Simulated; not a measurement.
Ce+, 57 electrons, occupied as [Kr] 4d10 4f2 5s1 5p6 5d2 (not the ground configuration). Method: scalar-relativistic Kohn-Sham, r2SCAN, spin-unpolarised, spherical densities, finite nucleus; meta-GGA in the generalised Kohn-Sham scheme; Fermi nuclear charge, rms radius 4.8771 fm; computed with a radial shooting solver on a logarithmic mesh with Libxc functionals.

Local quantities along the radius. ELF = 1/(1 + alpha^2) is the electron localisation function; alpha = (tau - tau_W)/tau_unif compares the Pauli kinetic energy density with that of the uniform gas. tau is taken from the large components.

```
   r/bohr * ELF (the largest magnitude, 0.999, reaches the edge; | marks zero)
 0.001182 |                                                      *
 0.001628 |                                                      *
 0.002224 |                                                      *
 0.003038 |                                                      *
  0.00415 |                                                      *
 0.005715 |                                                      *
 0.007808 |                                                      *
  0.01067 |                                                     *
  0.01457 |                                                    *
  0.02007 |                                            *
  0.02742 |                          *
  0.03746 |                 *
  0.05158 |                            *
  0.07047 |                                        *
  0.09627 |                                  *
   0.1315 |                  *
   0.1811 |                             *
   0.2474 |                                         *
    0.338 |                      *
   0.4618 |               *
    0.636 |                                         *
   0.8689 |                             *
    1.187 |            *
    1.622 |                              *
    2.233 |                             *
    3.051 |        *
    4.168 | *
     5.74 *
    7.841 *
    10.71 *
```

On this mesh the ELF has minima near r = 0.037, 0.13, 0.40, 1.2 bohr, which separate the shells, and maxima near 0.070 (0.74), 0.25 (0.76), 0.64 (0.76), 1.9 (0.63).

Self-consistent cycle (total energy in hartree, residual of the potential): 1: -8858.397823, 3e+00; 2: -8858.973384, 2e+00; 3: -8859.386272, 5e-01; 4: -8859.483013, 3e-02; 5: -8859.484424, 2e-02; 6: -8859.484766, 4e-03; 7: -8859.484757, 2e-03; 8: -8859.484753, 4e-04; 9: -8859.484752, 1e-05; 10: -8859.484752, 6e-06; 11: -8859.484752, 1e-05; 12: -8859.484752, 1e-07.

Time and hardware: the run behind this took 0.13 s on one thread of Arm Neoverse V2. The host was shared, so the time is rough.
